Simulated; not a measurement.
Polarisabilities and homonuclear dispersion coefficients (atomic units). Calculated with a radial shooting solver on a logarithmic mesh with Libxc functionals: non-relativistic Kohn-Sham, LDA (Slater exchange, Perdew-Wang correlation), spin-polarised, spherical densities, point nucleus; open shells are filled with parallel spins first. Response by self-consistent Sternheimer equations with the Hartree and adiabatic LDA kernel. For heavy and open-shell atoms this level of theory can miss by tens of per cent. "Uncoupled" leaves out the induced potential. Quadrupole and octupole values are given only where no p, d or f shell is open. The Sternheimer factor gamma scales a distant field gradient at the nucleus by 1 - gamma.

species  configuration  alpha1 (bohr^3)  alpha1, uncoupled  alpha2 (bohr^5)  alpha3 (bohr^7)      C6     C8  Sternheimer gamma  recommended alpha1
Mn        [Ar] 3d5 4s2            68.19              123.9                -                -   635.3      -                  -            68 +/- 9
Zn+      [Ar] 3d10 4s1            16.99              24.04            71.16            649.8   70.92   1783              -9.95                   -
Ar                [Ar]            12.00              17.97            61.57            692.1   70.49   1906              -32.9    11.083 +/- 0.007
F+        [He] 2s2 2p4            1.891              2.333                -                -   3.540      -                  -                   -
C+        [He] 2s2 2p1            6.107              9.982                -                -   14.66      -                  -                   -
Mg3+      [He] 2s2 2p5           0.3634             0.4289                -                -  0.3375      -                  -                   -
Ni3+          [Ar] 3d7            1.744              2.142                -                -   4.136      -                  -                   -
Ne                [Ne]            3.052              3.483            9.680            65.24   7.396  114.8              -10.3    2.6611 +/- 3e-05

Recommended values: Schwerdtfeger and Nagle, table of static dipole polarisabilities (2023 update), measured or computed.

Run times: 8 timed runs behind this took 0.28 to 4.9 s of wall time each (median 0.48 s), on one thread (processor not recorded).
